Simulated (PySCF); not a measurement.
Isomers of C6H12P2, from PBE0-D3(BJ)/def2-SVP geometry optimisation, gas phase in PySCF 2.14.0. One conformer each, no zero-point energy, no frequencies.

Question: Which isomer lies lowest at this level?
A. `[CH3:1][C:2]#[C:3][P:4]([CH2:5][CH3:6])[CH2:7][PH2:8]` with C3–P4–C5–C6 -70°, C3–P4–C7–P8 69°, P4–C7–P8–H 44° and -50°: A = 1297, B = 985.3, C = 594.9 MHz, dipole 1.99 D
B. `[CH3:1][P:2]([PH2:3])[C:4]1=[CH:5][CH2:6][CH2:7][CH2:8]1` with C1–P2–P3–H 174° and 81°, C1–P2–C4–C5 124°, C4–C5–C6–C7 -14°, C5–C6–C7–C8 22°, C6–C7–C8–C4 -22°, P2–C4–C8–C7 -162°: A = 2477, B = 905.4, C = 723.8 MHz, dipole 0.97 D
C. `[CH:1]#[C:2][P:3]([PH2:4])[C:5]([CH3:6])([CH3:7])[CH3:8]` with C2–P3–P4–H -156° and -63°: A = 1576, B = 1298, C = 911.8 MHz, dipole 0.76 D
D. `[CH2:1]=[P@:2]1([PH2:3])[CH2:4][CH:5]=[C:6]([CH3:7])[CH2:8]1` with C1–P2–P3–H -65° and 29°, C1–P2–C4–C5 -101°, P2–C4–C5–C6 -15°, C5–C6–C8–P2 14°, C1–P2–C8–C6 113°: A = 2486, B = 891.2, C = 855.3 MHz, dipole 1.95 D

Answer: B. That is `CP(P)C1=CCCC1`, 34.6 kcal/mol below the next.

```csv
SMILES,mapped SMILES,E (Eh),relative (kcal/mol),relative (kJ/mol),dipole (D)
CP(P)C1=CCCC1,[CH3:1][P:2]([PH2:3])[C:4]1=[CH:5][CH2:6][CH2:7][CH2:8]1,-917.64740,0.0,0.0,0.97
C=[P@]1(P)CC=C(C)C1,[CH2:1]=[P@:2]1([PH2:3])[CH2:4][CH:5]=[C:6]([CH3:7])[CH2:8]1,-917.59225,34.6,144.8,1.95
CC#CP(CC)CP,[CH3:1][C:2]#[C:3][P:4]([CH2:5][CH3:6])[CH2:7][PH2:8],-917.59064,35.6,149.0,1.99
C#CP(P)C(C)(C)C,[CH:1]#[C:2][P:3]([PH2:4])[C:5]([CH3:6])([CH3:7])[CH3:8],-917.59023,35.9,150.1,0.76
```

As drawn, the lowest has a C=C bond outside aromatic rings, which the highest lacks; the highest has a C≡C bond, which the lowest lacks.

Run times: 4 timed runs behind this (PBE0-D3(BJ)/def2-SVP geometry optimisation; inputs of 20 atoms) needed 2 to 2.7 min of wall time each, on one thread of Arm Neoverse V1 or Arm Neoverse V2. The hosts were shared with other jobs.
